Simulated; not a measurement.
Reaction (ligand exchange at the Si–C bond): `O[SiH](O)C[SiH](Cl)Cl` + NH₃ → `N[SiH](Cl)Cl` + `C[SiH](O)O`

Computed with an electronic-structure code on PBE0-D4/def2-TZVP structures; ΔE is electronic, products minus reactants. CCSD(T)/CBS is the MP2 limit (def2-TZVPP, def2-QZVPP) plus CCSD(T) − MP2 in def2-TZVPP, frozen cores. This one scheme is used for every species. DFT in def2-TZVPP. One conformer a species, not always the lowest.

| level | ΔE (eV) |
| --- | --- |
| PBE0-D4 | -0.36 |
| ωB97X-V | -0.41 |
| ωB97M-V | -0.40 |
| HF/def2-TZVPP | -0.63 |
| MP2/def2-TZVPP | -0.39 |
| CCSD/def2-TZVPP | -0.43 |
| CCSD(T)/def2-TZVPP | -0.39 |
| HF/CBS(def2) | -0.64 |

Problem. What does CCSD(T)/CBS give? (An estimate is asked.)

Solution. The calculation gave: -0.40 eV. The listed levels differ from it by 0.04, -0.01, 0.00, -0.23, 0.01, -0.03, 0.01, -0.24 eV.

Largest T1 diagnostic among the species: 0.011.

In def2-TZVPP, CCSD(T) changes the Hartree–Fock value by +0.24 eV (the triples alone add +0.04 eV) and MP2 changes it by +0.24 eV. The D4 term adds +0.14 eV with B3LYP and +0.08 eV with PBE0; it sums over pairs of atoms, weighted by their polarisabilities, and B3LYP, whose exchange is more repulsive, gets the larger term.

B3LYP here is the variant with VWN-RPA as its local correlation; programs differ in this.

CCSD(T)/CBS has its own doubt, a few kJ/mol and more with outer-core shells, so smaller differences from it don't rank the levels.

Wall-clock times of runs on species here (4 to 13 atoms): PBE0-D4/def2-TZVPP single point (4 runs), 0.46 to 13 s each on 2 threads, plus one NVIDIA H100 GPU for one of the runs; PBE0-D4/def2-TZVP vibrational analysis (3 runs), 7.5 s to 1.9 min each on 2 threads. The processor was AMD EPYC 7R13 (where recorded). Some hosts and some GPUs were shared, and the program was a development build.
